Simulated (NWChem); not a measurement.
```
                SMILES   formula       geometry optimised at
-  -------------------  --------  --------------------------
A  [CH3][Y]([Cl])[CH3]   C2H6ClY               PBE0/def2-SVP
B         C[S][Be][OH]   CH4BeOS  B3LYP/6-31G* (spherical d)
C   [OH][In]([OH])[SH]   InH3SO2               PBE0/def2-SVP
D    [CH]([InH][Cl])=C  C2H4ClIn               PBE0/def2-SVP
```

Q: Rank by dipole moment, lowest first, as NWChem gives it at B3LYP/def2-SVP; def2 core potentials past Kr. Flexible species stand in one conformer each, which need not be the lowest.

A: C (0.70 D), B (2.05 D), D (3.01 D), A (3.65 D)
